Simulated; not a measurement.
# Four-centre ligand exchange

Start structure (C$_{3}$H$_{10}$AlF, singlet), relaxed at PBE0-D4/def2-TZVP:

Al1  (0.950, 0.015, -0.311)
F2  (1.888, -1.262, 0.195)
C3  (0.018, -0.197, -2.004)
C4  (1.100, 1.660, 0.717)
H5  (-0.427, -1.644, 1.109)
C6  (-1.377, -1.103, 1.133)
H7  (0.657, 0.121, -2.835)
H8  (-0.890, 0.410, -2.052)
H9  (-0.255, -1.238, -2.191)
H10  (1.200, 1.462, 1.787)
H11  (1.992, 2.218, 0.413)
H12  (0.243, 2.324, 0.569)
H13  (-2.010, -1.434, 0.313)
H14  (-1.232, -0.020, 1.069)
H15  (-1.859, -1.313, 2.087)
(Å)

The step: C₂H₆AlF ([CH3][Al]([CH3])[F]) + CH₄ → C₃H₉Al ([CH3][Al]([CH3])[CH3]) + HF (still joined by a long Al–F bond); bonds formed: Al1–C6, F2–H5; bonds broken: H5–C6; bonds weakened to dative contacts: Al1–F2. Computed with an electronic-structure code (basis: def2-TZVPP and def2-QZVPP); correlated methods freeze the cores. Extrapolation: Hartree–Fock as exp(−7.88 √X), correlation as X^−2.97. Energies below are by CCSD(T) at an estimated basis limit (MP2 extrapolated from triple and quadruple zeta, plus CCSD(T) − MP2 in triple zeta).

**Question.** What are the electronic barrier and the energy of the step, from the start structure to the end structure? (An estimate is asked for; the value comes from the calculation.)

**Answer.** Computed: Barrier 194.5 kJ/mol; step energy 182.9 kJ/mol (uphill); reverse barrier, their difference, 11.5 kJ/mol. Barrier and step energy count from the start structure, the reverse barrier from the end structure.

The saddle point: One imaginary mode of 249i cm⁻¹.
| pair | start (Å) | saddle (Å) | end (Å) |
| --- | --- | --- | --- |
| Al1–C6 | 2.96 | 2.06 | 1.99 |
| F2–H5 | 2.52 | 1.01 | 0.94 |
| Al1–F2 | 1.66 | 2.01 | 2.17 |
| H5–C6 | 1.09 | 1.69 | 2.28 |

Zero-point energy (harmonic, PBE0-D4): ZPE is 313.9 kJ/mol at the start and 306.8 kJ/mol at the saddle, so the barrier goes from 194.5 to 187.5 kJ/mol.

The T1 diagnostic stays at or below 0.011.

Labels in which every atom is bracketed show which atoms are joined, not bond orders.

For scale, one of the runs: CCSD(T)/def2-TZVPP, 306 basis functions, launched by `dft run in.yaml --threads 8 --pin off --events-out ev --progress --plain --max-ram 19148MiB`. Hardware: 8 CPU threads of an Arm Neoverse V1, shared host. Wall time 3.5 min; peak host memory 11 GiB.
